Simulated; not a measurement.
Consider the substitution at a C–O bond: `C[O][Ge][O]C` + `[F][Ga]([F])[SeH]` → `C[Se][Ga]([F])[F]` + `C[O][Ge][OH]`.

Calculated with an electronic-structure code (gas phase, PBE0-D4/def2-TZVP geometries, no zero-point term in ΔE). CBS: MP2 limit from def2 TZ/QZ plus the TZ coupled-cluster correction, frozen cores. Functionals use def2-TZVPP. For Ga, Ge, Se outer-core shells are correlated without core-valence functions, which leaves a few kJ/mol of doubt a bond. Scalar relativity is left out up to krypton. Each species was taken in one conformer, which may not be the lowest.

```csv
species,PBE0-D4 energy (Eh)
`C[O][Ge][O]C`,-2306.88092
`[F][Ga]([F])[SeH]`,-4526.19046
`C[Se][Ga]([F])[F]`,-4565.46934
`C[O][Ge][OH]`,-2267.62051
```

Problem. Work out ΔE.

Solution. ΔE = (-4565.46934) + (-2267.62051) − (-2306.88092) − (-4526.19046) = -0.01847 Eh = -11.6 kcal/mol. CCSD(T)/CBS gives -12.5 kcal/mol.

Largest T1 diagnostic among the species: 0.015.

In def2-TZVPP, CCSD(T) changes the Hartree–Fock value by −2.4 kcal/mol (the triples alone add −0.3 kcal/mol) and MP2 changes it by −4.0 kcal/mol.

Wall-clock times of runs on species here (5 to 11 atoms): PBE0-D4/def2-TZVPP single point (4 runs), 2.3 to 4.6 s each; PBE0-D4/def2-TZVP vibrational analysis (3 runs), 2 to 3 min each. They ran on 2 to 4 threads of AMD EPYC 7R13 or Arm Neoverse V1 (where recorded). Some hosts were shared with other jobs. The program was a development build.
